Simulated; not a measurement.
Results of a calculation; reference values are marked as such.
Valence configurations of Sg II (all share [Rn]). Code: a radial shooting solver on a logarithmic mesh with Libxc functionals. Model: scalar-relativistic Kohn-Sham, PBE, spin-polarised, spherical densities, finite nucleus; open shells are filled with parallel spins first (spin-orbit coupling, left out, can overturn this in heavy ions); Fermi nuclear charge, rms radius 5.97 fm (estimated from 0.836 A^(1/3) + 0.57 fm). Energies are relative to 5f14 6d3 7s2; eigenvalues in eV for spin up.

valence,E (eV),moment (Bohr magnetons),e(5f),e(6d),e(7p),e(7s)
5f14 6d3 7s2,0.000,3,-38.953,-12.561,-,-14.795
5f13 6d4 7s2,28.023,5,-45.005,-14.012,-,-15.448
5f13 6d4 7s1 7p1,33.703,7,-46.795,-15.727,-8.482,-16.969
5f13 6d4 7s1.5 7p0.5,30.961,6,-45.929,-14.897,-7.974,-16.243
5f12.5 6d4 7s2 7p0.5,47.241,6,-50.000,-16.073,-8.152,-16.740
5f13 6d4 7p2,42.300,7,-48.646,-17.149,-9.327,-
5f13.5 6d3.5 7s2,13.542,4,-41.977,-13.295,-,-15.135
5f14 6d1 7s2 7p2,13.068,3,-46.422,-17.384,-9.728,-18.399
5f14 6d3 7s1 7p1,5.689,5,-40.766,-14.284,-8.295,-16.336
5f14 6d4 7s1,0.280,5,-37.179,-11.858,-,-14.493

NIST lists [Rn] 5f14 6d3 7s2 as the ground configuration; this level of theory agrees among the configurations tried. The energies are those of spherical high-spin densities, not of single terms.

Cost: 10 timed runs behind this took 0.36 to 0.42 s of wall time each (median 0.37 s), on one thread (processor not recorded).
